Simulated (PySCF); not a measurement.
A small calculation by hand: refractive index and permittivity of the vapour

In(H)2(Me)(AsH3) (CH8AsIn), SMILES [AsH3].[CH3][InH2] (of its parts, which are bonded in the computed structure), neutral, multiplicity 1.

The structure is a stationary point at B3LYP-D3(BJ)/def2-SVP. The structure was generated by enumeration; whether it is a known compound was not checked. The def2 effective core potentials stand for the cores of In; spin–orbit coupling is left out.

PBE/def2-TZVP in PySCF gives a mean static polarisability of 92.6 bohr³ and a dipole moment of 2.80 D. Take an ideal gas at 298.15 K and 0.1 bar, whether or not the substance is that volatile.

Task: Work out n − 1 in the optical limit and the static ε − 1.

Result: 
Polarisability volume α' = 92.6 × 0.148185 = 13.72 Å³. Number density N = p/kT = 2.43e-6 Å⁻³.
Dilute limit of Lorentz–Lorenz: n − 1 = 2π N α' = 0.00021.
Orientation term of Debye: μ²/(3kT) = 8.098 Å³ × μ²(D²) = 63.49 Å³.
ε − 1 = 4π N (α' + μ²/3kT) = 0.0024. Orientation of the dipole supplies 82 % of the static response; it can't follow optical fields. Vibrational polarisation and dispersion are left out.
